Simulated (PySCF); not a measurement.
A side-by-side comparison of computed properties.

First species: N-ethylacetamide, C₄H₉NO.
SMILES with atom numbers: `[CH3:1][CH2:2][NH:3][C:4]([CH3:5])=[O:6]` (hydrogens: H7, H8, H9 on C1; H10, H11 on C2; H12 on N3; H13, H14, H15 on C5)

Second species: C₆H₅FO.
Cartesian coordinates in Å at the GFN2-xTB level; atoms count from 1:
```
atom  x, y, z in Å
O1     2.4779   -0.3159    0.0025
C2     1.1307   -0.1655    0.0004
C3     0.3381   -1.3114    0.0137
C4    -1.0381   -1.2017    0.0123
C5    -1.6525    0.0402   -0.0010
C6    -0.8496    1.1638   -0.0151
F7    -1.4250    2.3849   -0.0300
C8     0.5307    1.0883   -0.0146
H9     2.9099    0.5470   -0.0083
H10    0.8239   -2.2733    0.0260
H11   -1.6436   -2.0946    0.0219
H12   -2.7250    0.1434   -0.0005
H13    1.1182    1.9952   -0.0249
```

Levels: PBE0/pcSseg-1 for dipole moment, HOMO energy, LUMO energy and HOMO–LUMO gap; GFN2-xTB for rotational constant A and rotational constant C. Geometries: GFN2-xTB. Each structure is a single optimised conformer of the isolated species, non-relativistic unless stated. Electronic properties by PySCF.

Dipoles, sizes and rotational constants follow the conformer. The torsions of the flexible species, by atom-mapped SMILES:
- `[CH3:1][CH2:2][NH:3][C:4]([CH3:5])=[O:6]`: C1–C2–N3–C4 -113°, C2–N3–C4–C5 177°
- `[OH:1][c:2]1[cH:3][cH:4][cH:5][c:6]([F:7])[cH:8]1`: H–O1–C2–C3 180°

| property | column X | column Y |
| --- | --- | --- |
| dipole moment | 3.82 D | 0.90 D |
| HOMO energy | -7.20 eV | -6.81 eV |
| LUMO energy | 0.95 eV | -0.36 eV |
| HOMO–LUMO gap | 8.15 eV | 6.45 eV |
| rotational constant A | 7.520 GHz | 3.776 GHz |
| rotational constant C | 1.814 GHz | 1.221 GHz |

(1) Which column belongs to which species?

(2) How does each property change from the first species to the second?

Answers

(1) Column X is the first species and column Y the second. The first has 15 atoms and 48 electrons, the second 13 and 58.

(2) dipole moment -2.92 D; HOMO energy +0.39 eV; LUMO energy -1.31 eV; HOMO–LUMO gap -1.70 eV; rotational constant A -3.744 GHz; rotational constant C -0.593 GHz.

On the first: In atomic units the dipole is 1.50 e·bohr (1 au = 2.5417 D).

On the second: A dipole of 0.90 D is allowed in Cs, and pure rotational transitions are dipole-allowed. In atomic units the dipole is 0.35 e·bohr (1 au = 2.5417 D).

Of two timed runs behind this (PBE0/pcSseg-1 NMR shielding; inputs of 13 to 15 atoms), the shorter took 16 s of wall time and the longer 17 s, on one thread (processor not recorded).
